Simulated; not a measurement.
Polarisability of the mendelevium ion Md3+, [Rn] 5f12, at imaginary frequency. All-electron calculation, scalar-relativistic Kohn-Sham, LDA (Slater exchange, VWN5 correlation), spin-unpolarised, spherical densities, finite nucleus; Fermi nuclear charge, rms radius 5.89 fm (estimated from 0.836 A^(1/3) + 0.57 fm). Program: a radial shooting solver on a logarithmic mesh with Libxc functionals. Response by self-consistent Sternheimer equations with the Hartree and adiabatic LDA kernel, the relativistic mass of each level held fixed and spin-orbit coupling left out.

w (hartree)  alpha1(iw) (bohr^3)
0.00266                    6.557
0.0143                     6.555
0.0360                     6.548
0.0697                     6.523
0.118                      6.461
0.186                      6.332
0.280                      6.094
0.413                      5.703
0.605                      5.127
0.892                      4.340
1.35                       3.345
2.12                       2.246
3.59                       1.242
6.94                      0.5033
17.5                      0.1156

Static values: alpha1 = 6.557 bohr^3 (0.9716 angstrom^3; uncoupled 14.45). C6 = 45.77, triple-dipole C9 = 203.9 atomic units. One-pole (London) frequency 4 C6 / (3 alpha1^2) = 1.419 hartree, against 1.326 for minus the highest occupied eigenvalue.

Cost: the run behind this needed 1.1 s of wall time on one thread (processor not recorded).
